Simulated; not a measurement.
Results of a calculation; reference values are marked as such.
Lv, 116 electrons, occupied as [Rn] 5f14 6d10 7p4 6f2 (a chosen configuration; the ground configuration is not known). Level of theory: scalar-relativistic Kohn-Sham, r2SCAN, spin-polarised, spherical densities, finite nucleus; open shells are filled with parallel spins first (spin-orbit coupling, left out, can overturn this in heavy ions); meta-GGA in the generalised Kohn-Sham scheme; Fermi nuclear charge, rms radius 6.12 fm (estimated from 0.836 A^(1/3) + 0.57 fm) (a radial shooting solver on a logarithmic mesh with Libxc functionals).

X-ray form factor f0, the Fourier transform of the density (f0(0) = 116):

| sin(theta)/lambda (1/angstrom) | f0 (electrons) |
|---|---|
| 0.05 | 113.065 |
| 0.1 | 109.125 |
| 0.15 | 104.209 |
| 0.2 | 98.935 |
| 0.25 | 93.739 |
| 0.3 | 88.768 |
| 0.4 | 79.625 |
| 0.5 | 71.674 |
| 0.6 | 64.950 |
| 0.8 | 54.459 |
| 1 | 46.621 |
| 1.25 | 39.335 |
| 1.5 | 34.013 |
| 2 | 26.287 |

Time and hardware: the calculation behind this took 0.34 s of wall time on one thread (processor not recorded).
